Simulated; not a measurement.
Species: Bk2+. Configuration: [Rn] 5f8.5 7s0.5 (fractional occupations, a model configuration).

Calculated with a radial shooting solver on a logarithmic mesh with Libxc functionals: Dirac Kohn-Sham, exchange-only PBE, spin-unpolarised, spherical densities, point nucleus; open shells are shared between the two j in proportion to 2j + 1.

Energy parts (hartree):
| part | energy |
|---|---|
| total | -32222.3120 |
| kinetic | 40874.2222 |
| electron-nucleus | -84435.9783 |
| Hartree | 11862.0480 |
| exchange | -522.6039 |

Orbitals (lengths in bohr, moments of r in powers of bohr):
orbital     occ.  eigenvalue (hartree)      <r>
1s1/2          2             -4851.921  0.01257
2s1/2          2             -925.2086  0.05193
2p1/2          2             -893.2223  0.04175
2p3/2          4             -709.3759  0.05270
3s1/2          2             -237.8435   0.1356
3p1/2          2             -223.3869   0.1270
3p3/2          4             -180.4307   0.1467
3d3/2          4             -158.1953   0.1260
3d5/2          6             -149.7676   0.1317
4s1/2          2             -62.83669   0.2933
4p1/2          2             -56.23905   0.2909
4p3/2          4             -44.74188   0.3288
4d3/2          4             -34.44594   0.3234
4d5/2          6             -32.37573   0.3344
4f5/2          6             -18.81345   0.3190
4f7/2          8             -18.25020   0.3243
5s1/2          2             -14.68953   0.6013
5p1/2          2             -12.03114   0.6217
5p3/2          4              -9.13689   0.7020
5d3/2          4              -5.27953   0.7736
5d5/2          6              -4.84903   0.8014
5f5/2    3.64286              -0.72545    1.185
5f7/2    4.85714              -0.66990    1.225
6s1/2          2              -2.55603    1.325
6p1/2          2              -1.77387    1.477
6p3/2          4              -1.31499    1.735
6d3/2          0              -0.51665    2.624
6d5/2          0              -0.48893    2.760
7s1/2        0.5              -0.57415    3.358
7p1/2          0              -0.42501    3.991
7p3/2          0              -0.36999    4.504

The highest occupied level is 7s1/2 at -15.623 eV. Summed over all electrons, <r^2> = 59.21 bohr^2, which gives a Langevin (diamagnetic) susceptibility term of -46.9 x 10^-6 cm^3/mol. The density falls to 0.001 e/bohr^3 at r = 3.99 bohr.

The run behind this took 0.23 s (wall time) on one thread (processor not recorded).
